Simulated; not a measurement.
Reactions of GeH₂O (`[OH][GeH]`).

Isolated molecules relaxed with PBE0-D4/def2-TZVP; ΔE leaves out vibrations. CCSD(T)/CBS adds triple-zeta CCSD(T) − MP2 to the extrapolated MP2 energy (def2 sets, frozen cores). This one scheme is used for every species. Functionals use def2-TZVPP. For Ge outer-core shells are correlated without core-valence functions, which leaves a few kJ/mol of doubt a bond. Scalar relativity is left out up to krypton. One conformer a species, not always the lowest.

```csv
reaction,ωB97X-V (kcal/mol)
`[OH][GeH]` + CH₃SH → `C[S][GeH]` + H₂O,-7.0
`[OH][GeH]` + H–F → `[F][GeH]` + H₂O,-5.8
`[OH][GeH]` + `CS[SiH2]S` → `C[S][Ge][OH]` + `[SiH3]S`,-11.3
`[OH][GeH]` + NH₃ → `[NH2][GeH]` + H₂O,1.7
```

(1) Give the CCSD(T)/CBS values in the same order. (An estimate is asked.)

Largest T1 diagnostic: 0.016, for `[OH][GeH]`.

## Answers

(1) The calculation gave: -10.5, -4.1, -12.2, 0.2 kcal/mol.

Wall-clock times of runs on species here: PBE0-D4/def2-TZVP vibrational analysis (10 runs), 0.8 s to 2.7 min each. They ran on 2 to 4 threads of various AMD EPYC, Arm Neoverse and Intel Xeon processors (where recorded). Some shared hosts; development build.
